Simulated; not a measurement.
The numbers below are computed, except where a source is named.
Rf4+, 100 electrons, occupied as [Rn] 5f14. Code: a radial shooting solver on a logarithmic mesh with Libxc functionals. Model: Dirac Kohn-Sham, LDA (Slater exchange, Perdew-Wang correlation), spin-unpolarised, spherical densities, finite nucleus; Fermi nuclear charge, rms radius 5.95 fm (estimated from 0.836 A^(1/3) + 0.57 fm).

Normalised radial functions P(r) = r R(r) (large component), r in bohr:

```
   r/bohr * 5d5/2, o 6p3/2, + 5f5/2 (the largest magnitude, 1.4, reaches the edge; | marks zero, & curves that meet)
0.0008651                             &
0.0009991                             &
 0.001154                             &
 0.001343                             &
 0.001551                             &
 0.001792                             &
 0.002069                             &
 0.002409                             &
 0.002782                             &
 0.003213                             &
  0.00371                             &
 0.004319                             &
 0.004988                             &o
 0.005761                             &o
 0.006653                             &o
 0.007746                             &o
 0.008945                             &o
  0.01033                             & o
  0.01193                             +*o
  0.01378                             +*o
  0.01604                             +* o
  0.01853                             +* o
  0.02139                             + *o
  0.02471                             +  *o
  0.02876                             +   &
  0.03322                             +  o *
  0.03836                             |+ o  *
  0.04431                             |+o     *
  0.05158                             o+       *
  0.05957                            o| +       *
  0.06879                          o  |  +       *
  0.07945                         o   |   +      *
  0.09249                        o    |    +    *
   0.1068                        o    |      &
   0.1234                          o  |  *     +
   0.1425                           *o|         +
   0.1659                     *       | o         +
   0.1915                *            |    o      +
   0.2212              *              |      o   +
   0.2555              *              |     o  +
    0.295                  *          |   o+
   0.3435                          * o+
   0.3967                       &     |      *
   0.4581                 +  o        |               *
   0.5291            +      o         |                       *
   0.6159        +             o      |                          *
   0.7113       +                   o |                         *
   0.8215        +                    |    o                 *
   0.9487         +                   |           o    *
    1.104            +                |           *    o
    1.276                +            |      *           o
    1.473                   +         |   *             o
    1.701                      +      | *             o
    1.981                        +    |*          o
    2.287                          +  *       o
    2.642                           + *    o
    3.051                            +*  o
    3.552                             &o
    4.102                             &
    4.737                             &
```

5d5/2: eigenvalue -199.89 eV, 2 radial nodes at r = 0.135, 0.357 bohr, <r> = 0.701 bohr, 90 % of the charge inside 1.02 bohr. 6p3/2: eigenvalue -67.121 eV, 4 radial nodes at r = 0.0534, 0.149, 0.335, 0.736 bohr, <r> = 1.49 bohr, 90 % of the charge inside 2.14 bohr. 5f5/2: eigenvalue -57.730 eV, 1 radial node at r = 0.341 bohr, <r> = 0.920 bohr, 90 % of the charge inside 1.44 bohr.

Run time: the run behind this took 0.25 s of wall time on one thread (processor not recorded).
